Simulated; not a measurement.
Reactions of `[NH2][GeH2][O][SiH](N)F`.

Isolated molecules relaxed with PBE0-D4/def2-TZVP; ΔE leaves out vibrations. CCSD(T)/CBS is the MP2 limit (def2-TZVPP, def2-QZVPP) plus CCSD(T) − MP2 in def2-TZVPP, frozen cores. This one scheme is used for every species. DFT in def2-TZVPP. B3LYP here is the variant with VWN-RPA as its local correlation; programs differ in this. def2 core potentials past Kr. For Ge, Sb outer-core shells are correlated without core-valence functions, which leaves a few kJ/mol of doubt a bond. Scalar relativity is left out up to krypton. One conformer a species, not always the lowest.

| reaction | B3LYP-D4 (kcal/mol) | HF/CBS(def2) (kcal/mol) | CCSD(T)/CBS(def2) (kcal/mol) |
| --- | --- | --- | --- |
| `[NH2][GeH2][O][SiH](N)F` + `N[SiH](N)Cl` → `N[Si@H](F)N[Si@@H](N)Cl` + `[NH2][GeH2][OH]` | 16.5 | 17.9 | 16.1 |
| `[NH2][GeH2][O][SiH](N)F` + `BC=C` → `B/C=C\[SiH](N)F` + `[NH2][GeH2][OH]` | 36.3 | 40.5 | 35.9 |
| `[NH2][GeH2][O][SiH](N)F` + `C[SiH](N)[SiH2]N` → `C[SiH](N)[GeH2][NH2]` + `N[SiH2]O[SiH](N)F` | -21.2 | -21.3 | -21.3 |
| `[NH2][GeH2][O][SiH](N)F` + `FB[SiH2][SiH3]` → `N[SiH](F)[SiH2][SiH3]` + `[NH2][GeH2][O]BF` | -10.5 | -8.3 | -9.4 |
| `[NH2][GeH2][O][SiH](N)F` + `[OH][SbH2]` → `N[SiH](F)[O][SbH2]` + `[NH2][GeH2][OH]` | 2.8 | 2.1 | 2.5 |
| `[NH2][GeH2][O][SiH](N)F` + CH₃NH₂ → `CN[SiH](N)F` + `[NH2][GeH2][OH]` | 17.3 | 18.4 | 16.8 |
| `[NH2][GeH2][O][SiH](N)F` + `[NH2][GeH2][OH]` → `[NH2][GeH2][O][GeH2][NH2]` + `N[SiH](O)F` | 0.0 | 0.6 | -0.4 |
| `[NH2][GeH2][O][SiH](N)F` + `N=CO` → `N=[C](O)[GeH2][NH2]` + `N[SiH](O)F` | 19.0 | 22.8 | 18.2 |

Largest T1 diagnostic: 0.015, for `FB[SiH2][SiH3]`.

Wall times of runs on species here (5 to 15 atoms): PBE0-D4/def2-TZVPP single point (20 runs), 0.85 to 9.5 s each on 2 to 4 threads, plus one NVIDIA H100 GPU for 6 of the runs; CCSD(T)/def2-QZVPP single point (2 runs), 13 s to 9.2 min each on 2 threads, plus one NVIDIA H100 GPU for one of the runs. They ran on various AMD EPYC, Arm Neoverse and Intel Xeon processors (where recorded). Some hosts and some GPUs were shared, so the times are rough. The program was a development build.
